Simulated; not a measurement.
Results of a calculation; reference values are marked as such.
All-electron atom: Br in [Ar] 3d10 4s2 4p5. Code: a radial shooting solver on a logarithmic mesh with Libxc functionals. Model: Dirac Kohn-Sham, PBEsol, spin-unpolarised, spherical densities, finite nucleus; open shells are shared between the two j in proportion to 2j + 1; Fermi nuclear charge, rms radius 4.1629 fm.

Unscreened Slater integrals over Kohn-Sham orbitals (cm^-1). Large and small components are both included.

F0(4p3/2,4p3/2): 94009
F2(4p3/2,4p3/2): 48108
F0(4p3/2,4p1/2): 95095
G2(4p3/2,4p1/2): 48641
F0(4p3/2,4s1/2): 104070
G1(4p3/2,4s1/2): 66962
F0(4p3/2,3d5/2): 124550
F2(4p3/2,3d5/2): 23760
G1(4p3/2,3d5/2): 7776.7
G3(4p3/2,3d5/2): 7096.9
F0(4p1/2,4p1/2): 96223
F0(4p1/2,4s1/2): 105570
G1(4p1/2,4s1/2): 68855
F0(4p1/2,3d5/2): 127210
G3(4p1/2,3d5/2): 7510.8
F0(4s1/2,4s1/2): 118280
F0(4s1/2,3d5/2): 151830
G2(4s1/2,3d5/2): 12770
F0(3d5/2,3d5/2): 340340
F2(3d5/2,3d5/2): 162520
F4(3d5/2,3d5/2): 102150

Cost: the calculation behind this took 0.13 s on one thread of Arm Neoverse N1. The host was shared with other jobs, which can slow a run.
